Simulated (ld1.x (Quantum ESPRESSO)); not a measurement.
**Plane-wave convergence, TM potential for polonium**

polonium (Po), norm-conserving Troullier–Martins (Kleinman–Bylander form), made with ld1.x (Quantum ESPRESSO) 7.5 (PBE, scalar-relativistic). Core [Xe] 4f14 5d10, reference 6s2 6p4. Waves: 6p (bound): rc 2.35 bohr; 6s (bound): rc 1.55 bohr. Local part: the s channel. Core correction: Bessel-smoothed model core, default radius (core density twice the valence density).

The pseudo-atom Hamiltonian at the reference potential is diagonalised in spherical Bessel functions j_l(qr) that vanish at 20 bohr, with q² up to the cutoff. All-electron valence levels (Ry): 6p -0.4132, 6s -1.2430.

Q: How do the lowest levels (Ry) of each channel move with the cutoff, and are there ghosts?

A:

| cutoff (Ry) | p #1 | p #2 | s #1 | s #2 | d #1 | d #2 | f #1 | f #2 | Σ f·Δε (mRy) |
| --- | --- | --- | --- | --- | --- | --- | --- | --- | --- |
| 8 | -0.3965 | 0.0246 | -1.1634 | -0.0447 | 0.0295 | 0.0918 | 0.1110 | 0.2313 | 226.2 |
| 12 | -0.4099 | 0.0238 | -1.1803 | -0.0461 | 0.0290 | 0.0915 | 0.1110 | 0.2313 | 138.5 |
| 18 | -0.4124 | 0.0236 | -1.1945 | -0.0471 | 0.0263 | 0.0897 | 0.1110 | 0.2313 | 100.1 |
| 25 | -0.4128 | 0.0236 | -1.2211 | -0.0491 | 0.0250 | 0.0889 | 0.1110 | 0.2313 | 45.3 |
| 35 | -0.4132 | 0.0236 | -1.2358 | -0.0505 | 0.0248 | 0.0888 | 0.1110 | 0.2313 | 14.5 |
| 40 | -0.4132 | 0.0236 | -1.2360 | -0.0505 | 0.0247 | 0.0887 | 0.1110 | 0.2313 | 14.2 |
| 50 | -0.4132 | 0.0236 | -1.2389 | -0.0507 | 0.0243 | 0.0885 | 0.1110 | 0.2313 | 8.3 |
| 60 | -0.4132 | 0.0236 | -1.2414 | -0.0508 | 0.0242 | 0.0884 | 0.1110 | 0.2313 | 3.2 |
| 80 | -0.4132 | 0.0236 | -1.2420 | -0.0509 | 0.0241 | 0.0884 | 0.1110 | 0.2313 | 2.0 |
| 100 | -0.4132 | 0.0236 | -1.2427 | -0.0509 | 0.0241 | 0.0884 | 0.1110 | 0.2313 | 0.7 |
| 120 | -0.4132 | 0.0236 | -1.2428 | -0.0509 | 0.0241 | 0.0884 | 0.1110 | 0.2313 | 0.4 |
| 400 | -0.4132 | 0.0236 | -1.2430 | -0.0510 | 0.0240 | 0.0884 | 0.1110 | 0.2313 | 0.0 |

Result: no extra level below or beside the all-electron valence levels (p, s, d, f tested); 10 mRy is reached at 50 Ry and 1 mRy at 100 Ry.

Run time: the calculation behind this needed 1.6 s of wall time on one thread (processor not recorded).
